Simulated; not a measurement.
Reaction (hydrogenolysis of a C–F bond): `O[SiH]([GaH2])CF` + H₂ → `C[SiH](O)[GaH2]` + H–F

Isolated molecules relaxed with PBE0-D4/def2-TZVP; ΔE leaves out vibrations. CCSD(T)/CBS is the MP2 limit (def2-TZVPP, def2-QZVPP) plus CCSD(T) − MP2 in def2-TZVPP, frozen cores. This one scheme is used for every species. DFT in def2-TZVPP. B3LYP here is the variant with VWN-RPA as its local correlation; programs differ in this. HSE06 is defined as in plane-wave codes. For Ga outer-core shells are correlated without core-valence functions, which leaves a few kJ/mol of doubt a bond. Scalar relativity is left out up to krypton. One conformer a species, not always the lowest.

```csv
level,ΔE (kJ/mol),difference from CCSD(T)/CBS
PBE-D4,-115.3,16.5
revPBE-D4,-114.6,17.2
BLYP-D4,-107.8,24.0
r2SCAN-D4,-115.4,16.4
B97M-V,-119.8,12.0
PBE0-D4,-126.9,4.9
B3LYP-D4,-117.7,14.1
r2SCANh-D4,-119.9,11.9
HSE06-D4,-127.1,4.7
BHLYP-D4,-125.5,6.3
CAM-B3LYP-D4,-117.8,14.0
ωB97X-V,-116.7,15.1
ωB97M-V,-118.4,13.4
B2PLYP,-125.1,6.7
PBE-QIDH,-135.1,-3.3
PBE,-117.4,14.4
revPBE,-120.9,10.9
BLYP,-112.7,19.1
r2SCAN,-115.8,16.0
PBE0,-128.7,3.1
B3LYP,-121.2,10.6
r2SCANh,-120.4,11.4
HSE06,-128.8,3.0
BHLYP,-128.4,3.4
CAM-B3LYP,-119.7,12.1
LC-ωPBE,-127.4,4.4
RPA@PBE/def2-TZVPP,-118.9,12.9
HF/def2-SVP,-124.6,7.2
MP2/def2-SVP,-118.7,13.1
CCSD/def2-SVP,-115.1,16.7
HF/def2-TZVPP,-136.5,-4.7
MP2/def2-TZVPP,-136.7,-4.9
SCS-MP2/def2-TZVPP,-131.3,0.5
CCSD(T)/def2-TZVPP,-129.0,2.8
HF/def2-QZVPP,-137.0,-5.2
MP2/def2-QZVPP,-138.5,-6.7
SCS-MP2/def2-QZVPP,-133.4,-1.6
HF/CBS(def2),-137.1,-5.3
MP2/CBS(def2),-139.5,-7.7
CCSD/CBS(def2),-135.9,-4.1
CCSD(T)/CBS,-131.8,0
```

Largest T1 diagnostic among the species: 0.013.

From BLYP to BHLYP (50 % exact exchange), in def2-TZVPP and without D4, ΔE moves by −15.7 kJ/mol. Leaving LDA and LC-ωPBE aside and taking each functional with its dispersion term where it has one, the values spread over 27.3 kJ/mol, from PBE-QIDH to BLYP-D4. LDA lies +4.8 kJ/mol from PBE without D4. At CCSD(T), def2-SVP lies +20.6 kJ/mol from the extrapolated value and def2-TZVPP +2.8 kJ/mol.

CCSD(T)/CBS has its own doubt, a few kJ/mol and more with outer-core shells, so smaller differences from it don't rank the levels.

Wall-clock times of runs on species here (2 to 11 atoms): CCSD(T)/def2-QZVPP single point (2 runs), 0.15 to 0.75 s each on 2 threads; PBE0-D4/def2-TZVPP single point (4 runs), 0.05 to 6.5 s each on 2 to 4 threads; r2SCAN-D4/def2-TZVPP single point (4 runs), 0.2 to 9.5 s each on 2 to 4 threads; wB97X-V/def2-TZVPP single point (4 runs), 0.15 to 18 s each on 2 to 4 threads; wB97M-V/def2-TZVPP single point (4 runs), 0.15 to 26 s each on 2 to 4 threads; CCSD(T)/def2-TZVPP single point (4 runs), 0.1 s to 12 min each on 2 to 4 threads. They ran on Arm Neoverse V1 or Arm Neoverse V2 (where recorded). Some hosts were shared, and the program was a development build.
